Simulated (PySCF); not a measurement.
This PySCF input asks for the NMR shieldings of SMILES O1C(=S)C[SiH2]C[SiH2]1, C3H8OSSi2; the geometry comes from GFN2-xTB.

```python
import basis_set_exchange as bse
import numpy as np
from pyscf import gto, dft
from pyscf.prop import nmr

atoms = """
S    -1.829516   -2.258614    1.434977
C    -0.846676   -1.449754    0.417649
C    -1.343009   -0.507429   -0.600785
Si   -0.822566    1.272328   -0.084396
C     1.061921    1.185174    0.196641
Si    1.693127   -0.608428    0.051381
O     0.467239   -1.588911    0.535317
H    -2.421622   -0.600322   -0.695320
H    -0.878080   -0.726448   -1.563492
H    -1.537794    1.630868    1.140636
H    -1.170439    2.161918   -1.195733
H     1.296780    1.571855    1.187476
H     1.585210    1.830744   -0.504789
H     2.727005   -0.982620    1.000869
H     2.014006   -0.922371   -1.342343
"""
names = dict.fromkeys(["S", "C", "Si", "O", "H"], "pcSseg-1")
basis = {el: gto.basis.parse(bse.get_basis(n, elements=[el], fmt="nwchem")) for el, n in names.items()}
mol = gto.M(atom=atoms, basis=basis, charge=0, verbose=0)
mf = dft.RKS(mol, xc="PBE0")
mf.grids.level = 2
mf.grids.alignment = dft.numint.BLKSIZE   # the property module wants whole blocks of grid points
mf.conv_tol = 1e-9
mf.kernel()

calc = nmr.RKS(mf)   # GIAO
C = mf.mo_coeff
Co = C[:, mf.mo_occ > 0]
resp = mf.gen_response(singlet=True, hermi=2)
def vind(x):   # induced exchange potential for any number of trial vectors
    d = np.einsum("pi,xij,qj->xpq", C, 2 * x.reshape(-1, C.shape[1], Co.shape[1]), Co, optimize=True)
    return np.einsum("xpq,pi,qj->xij", resp(d - d.transpose(0, 2, 1)), C, Co, optimize=True).ravel()
mo1, _ = nmr.rhf.solve_mo1(calc, with_cphf=vind)
sigma = calc.kernel(mo1)
for i, s in enumerate(sigma):   # ppm
    w = np.linalg.eigvalsh((s + s.T) / 2)
    print("%2d %-2s iso %8.1f  s11 %8.1f  s22 %8.1f  s33 %8.1f" % (i, mol.atom_pure_symbol(i), w.mean(), *w))
```

Task: What are the results?

Result: 
```
 0 S  iso    -29.4  s11   -527.9  s22    -62.2  s33    502.0
 1 C  iso    -41.6  s11   -233.7  s22     19.8  s33     89.0
 2 C  iso    147.7  s11    125.9  s22    134.2  s33    183.1
 3 Si iso    387.1  s11    353.8  s22    389.1  s33    418.3
 4 C  iso    198.6  s11    181.2  s22    205.2  s33    209.3
 5 Si iso    367.1  s11    322.2  s22    368.2  s33    411.0
 6 O  iso     93.0  s11    -69.0  s22     55.3  s33    292.7
 7 H  iso     28.2  s11     23.7  s22     28.5  s33     32.3
 8 H  iso     29.3  s11     26.6  s22     27.4  s33     33.9
 9 H  iso     27.3  s11     23.7  s22     25.5  s33     32.6
10 H  iso     27.1  s11     23.4  s22     25.2  s33     32.8
11 H  iso     31.3  s11     26.5  s22     27.9  s33     39.5
12 H  iso     31.7  s11     26.7  s22     28.1  s33     40.4
13 H  iso     26.4  s11     22.4  s22     24.9  s33     32.0
14 H  iso     26.4  s11     23.3  s22     24.4  s33     31.5
```

These numbers come from an equivalent density-fitted implementation of the same equations, which agrees with the script to about 0.01 ppm for H and up to a few tenths of a ppm for heavy atoms, so last digits may differ.

Task: Turn these shieldings into chemical shifts. Scale: ³³S (503.73 ppm) vs CS2; ¹³C (186.93 ppm), ²⁹Si (349.16 ppm), ¹H (31.72 ppm) against TMS; ¹⁷O (336.08 ppm) against H2O (reference shieldings calculated alike).

Result: Averaging equivalent atoms: S 0: 533; C 1: 228.5; C 2: 39.2; C 4: -11.6; Si 5: -18.0; Si 3: -37.9; O 6: 243.1; H 13/14: 5.28; H 9/10: 4.53; H 7/8: 2.97; H 11/12: 0.20 ppm. Experimental scales use liquid or dissolved standards, which lie at an offset from isolated H2O (liquid H2O: subtract about 36 ppm).

Size and cost of the density-fitted run: 180 basis functions, 59 s wall time on 1 thread of an Arm Neoverse N1, shared host; peak memory 0.82 GiB.
